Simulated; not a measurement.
C₁₂H₁₀Fe²⁺, that is [FeCp(C5H4CCH)]+ with one electron fewer. Charge 2, multiplicity 1. Geometry PBE-D4/def2-SVP, that of the charge +1 doublet.

Cartesian coordinates in Å:
```
Fe 0.0934 -0.4109 -0.0515
C -1.6507 -0.6799 1.0197
C -0.8076 -1.8225 1.2369
C -0.5695 -2.4466 -0.0280
C -1.2539 -1.6948 -1.0352
C -1.9289 -0.5997 -0.3931
H -2.0161 0.0086 1.7926
H -0.3969 -2.1476 2.2018
H 0.0703 -3.3217 -0.2024
H -1.2483 -1.9081 -2.1121
H -2.5484 0.1579 -0.8902
C 0.7829 1.6297 -0.0463
C -0.0063 2.7762 0.2105
C -0.6612 3.7903 0.4248
C 0.9774 0.9970 -1.3312
C 1.8220 -0.1470 -1.1436
C 2.1266 -0.2518 0.2597
C 1.4706 0.8272 0.9392
H -1.2284 4.6950 0.6147
H 0.5556 1.3547 -2.2787
H 2.1758 -0.8194 -1.9357
H 2.7539 -1.0192 0.7313
H 1.4876 1.0326 2.0168
```

Single mean-field runs in def2-TZVP are fitted with def2-universal-jkfit. A triplet lies near this restricted singlet, and broken spin symmetry wasn't tried. At PBE-D4/def2-TZVP, r2SCAN-D4/def2-TZVP an occupied level lies above an empty one. At PBE0-D4/def2-TZVP a triplet of charge 2 lies 1.75 eV below the restricted singlet at the same geometry.

Question: Estimate the orbital energies around the gap (eV) with PBE-D4/def2-TZVP, r2SCAN-D4/def2-TZVP, PBE0-D4/def2-TZVP, BHLYP-D4/def2-TZVP, ωB97X-V/def2-TZVP.

Answer: 
| orbital | PBE-D4/def2-TZVP | r2SCAN-D4/def2-TZVP | PBE0-D4/def2-TZVP | BHLYP-D4/def2-TZVP | ωB97X-V/def2-TZVP |
| --- | --- | --- | --- | --- | --- |
| HOMO−5 | -16.24 | -16.43 | -17.84 | -19.71 | -20.48 |
| HOMO−4 | -15.95 | -16.18 | -17.66 | -19.09 | -20.44 |
| HOMO−3 | -15.53 | -15.86 | -17.32 | -18.35 | -19.67 |
| HOMO−2 | -15.25 | -15.67 | -16.80 | -17.50 | -18.89 |
| HOMO−1 | -15.24 | -15.38 | -16.60 | -17.24 | -18.77 |
| HOMO | -14.71 | -15.17 | -16.04 | -16.43 | -17.92 |
| LUMO | -15.15 | -15.17 | -14.27 | -12.23 | -12.16 |
| LUMO+1 | -11.91 | -11.86 | -11.23 | -10.57 | -9.36 |
| LUMO+2 | -11.58 | -11.52 | -10.88 | -9.95 | -8.97 |
| LUMO+3 | -10.00 | -9.76 | -8.84 | -7.39 | -6.48 |
| LUMO+4 | -9.13 | -8.82 | -7.87 | -7.01 | -5.75 |
| LUMO+5 | -8.67 | -8.47 | -7.76 | -6.44 | -5.34 |

Wall time of the runs with 23 atoms in the input: PBE-D4/def2-TZVP single point, 3.1 s; BHLYP-D4/def2-TZVP single point, 3.5 s; r2SCAN-D4/def2-TZVP single point, 3.7 s; PBE0-D4/def2-TZVP single point, 5.5 s; wB97X-V/def2-TZVP single point, 8 s. They ran on one NVIDIA H100 GPU, with 2 threads of AMD EPYC 7R13. Launch command: `dft run in.yaml --threads 2 --pin off --events-out ev --progress --plain --max-ram 22528MiB --backend cuda --devices 0, --max-vram 18GiB`. Each time covers all that its run computed. The hosts and some GPUs were shared, and the program was a development build.
